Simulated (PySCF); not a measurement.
Finite-field polarisability of Ru²⁺ (ruthenium, charge +2)

[Kr] 4d6, high-spin 5D determinant. Computed with PySCF 2.14 in ANO-RCC-VTZP, with the spin-free X2C one-electron Hamiltonian (Gaussian nucleus). Frozen: [Kr]. Energy changes in a uniform field (μhartree):

| axis | F (au) | HF | MP2 | CCSD | CCSD(T) |
| --- | --- | --- | --- | --- | --- |
| x | 0.0052 | -99.446 | -102.427 | -102.729 | -103.280 |
| x | 0.0104 | -397.866 | -409.801 | -411.011 | -413.218 |
| z | 0.0055 | -99.073 | -100.580 | -100.943 | -101.306 |
| z | 0.011 | -396.405 | -402.442 | -403.900 | -405.355 |

By symmetry the remaining axis equals x.

Task: Derive α along x at CCSD(T) from the two fields.

Result: With ΔE = −αF²/2 − γF⁴/24, α = −(16 ΔE(F) − ΔE(2F))/(6F²) = 7.638 bohr³.

Task: And the mean polarisability at each level?

Result: The components xx, yy, zz at CCSD(T) are 7.638, 7.638, 6.697, the third axis being equal by symmetry to one of the two computed. Means: HF 7.087, MP2 7.267, CCSD 7.290, CCSD(T) 7.325 bohr³.

The basis has no added diffuse functions, which lowers α.
